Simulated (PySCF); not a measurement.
Compound: C5H10NS (charge -1).
Atom-mapped SMILES: `[CH3:1]/[N:2]=[CH:3]\[C:4]([CH3:5])([CH3:6])[S-:7]` (hydrogens: H8, H9, H10 on C1; H11 on C3; H12, H13, H14 on C5; H15, H16, H17 on C6)

Structure optimised with GFN2-xTB, isolated species.

(1) List the bond lengths, angles and torsions at this level.

Answers

(1) 
```tsv
bond	length (bohr)	order
C1–N2	2.715	single
N2=C3	2.417	double
C3–C4	2.815	single
C4–C5, C4–C6	2.885	single
C4–S7	3.452	single
C1–H8, C1–H9, C1–H10	2.072	single
C3–H11	2.062	single
C5–H12 and 5 like bonds	2.061	single
```

Bonds in one row agree within 0.02 bohr and their mean is given. Orders are formal, as drawn. A selection of angles:
```tsv
angle	degrees
N2–C1–H8	113.6
N2–C1–H9	111.4
N2–C1–H10	107.1
H8–C1–H9	108.3
C1–N2–C3	122.8
N2–C3–C4	136.1
N2–C3–H11	112.2
C4–C3–H11	111.6
C3–C4–C5	111.3
C3–C4–C6	119.3
C3–C4–S7	93.3
C5–C4–C6	109.2
C5–C4–S7	110.7
C4–C5–H12	110.0
C4–C5–H14	110.8
H12–C5–H13	108.0
H12–C5–H14	108.9
```

Dihedral angles: C1–N2–C3–C4 -1° (synperiplanar); N2–C3–C4–C5 152° (antiperiplanar). The mirror-image conformer, all signs reversed, is as good.

Of the pairs four or more bonds apart, C1···C6 is among the closest relative to their van der Waals radii: 3.12 Å, 92 % of the sum of Bondi's values. The C–N distances run from 1.279 Å (N2=C3, drawn double) to 1.437 Å (C1–N2, drawn single), a spread of 0.158 Å. C3 (imine carbon) is planar (angles 136.1°, 112.2° and 111.6°, sum 359.9°, 0.02 Å off the plane of its three neighbours). The 3 C–C bonds span 1.489 Å (C3–C4, drawn single) to 1.529 Å (C4–C5, drawn single), a spread of 0.040 Å.

Point group: C1 (no symmetry element, even within 0.4 Å). Not checked by GFN2-xTB frequencies.

The numbers are calculated, not measured.

Cost: the PBE0/pcSseg-1 NMR shielding run behind this (17 atoms in its input) took 37 s of wall time on one thread of Intel Xeon Platinum 8259CL, with a peak memory of 0.8 GiB. The host was shared, so the time is rough.
